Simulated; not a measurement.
Reactions of CH$_{7}$AlOSi, SMILES `[CH3][Al]([OH])[SiH3]`.

Computed with an electronic-structure code on PBE0-D4/def2-TZVP structures; ΔE is electronic, products minus reactants. CBS: MP2 limit from def2 TZ/QZ plus the TZ coupled-cluster correction, frozen cores. This one scheme is used for every species. DFT in def2-TZVPP. For Br outer-core shells are correlated without core-valence functions, which leaves a few kJ/mol of doubt a bond. Scalar relativity is left out up to krypton. One conformer a species, not always the lowest.

```csv
reaction,PBE0-D4 (kcal/mol),CCSD(T)/CBS(def2) (kcal/mol)
`[CH3][Al]([OH])[SiH3]` → `[CH3][AlH][O][SiH3]`,-19.8,-24.0
`[CH3][Al]([OH])[SiH3]` + NH₃ → `[CH3][Al]([NH2])[OH]` + SiH₄,-17.0,-20.7
`[CH3][Al]([OH])[SiH3]` → `[CH3][AlH][OH]` + `[SiH2]`,63.0,58.1
`[CH3][Al]([OH])[SiH3]` + HCl → `[CH3][Al]([SiH3])[Cl]` + H₂O,-8.4,-7.8
`[CH3][Al]([OH])[SiH3]` + H₂S → `[CH3][Al]([OH])[SH]` + SiH₄,-25.3,-27.5
`[CH3][Al]([OH])[SiH3]` + H₂ → `[CH3][AlH][OH]` + SiH₄,-1.1,-3.1
`[CH3][Al]([OH])[SiH3]` + SiH₄ → `[CH3][Al]([SiH3])[SiH3]` + H₂O,29.2,32.7
`[CH3][Al]([OH])[SiH3]` + `N[SiH2]O[SiH3]` → `[SiH3]N[SiH2]O[SiH3]` + `[CH3][AlH][OH]`,-8.3,-11.7
`[CH3][Al]([OH])[SiH3]` + HBr → `[CH3][Al]([OH])[Br]` + SiH₄,-37.8,-40.6
`[CH3][Al]([OH])[SiH3]` + CH₃SH → `C[S][Al]([OH])[SiH3]` + CH₄,-28.1,-28.1
```

Largest T1 diagnostic: 0.014, for `[SiH2]`.

Wall-clock times of runs on species here: PBE0-D4/def2-TZVP relaxation (21 runs), 0.15 s to 4 min each. They ran on 2 to 4 threads of various AMD EPYC, Arm Neoverse and Intel Xeon processors (where recorded), plus one NVIDIA H100 GPU for 2 of the runs. Some shared hosts and GPUs; development build.
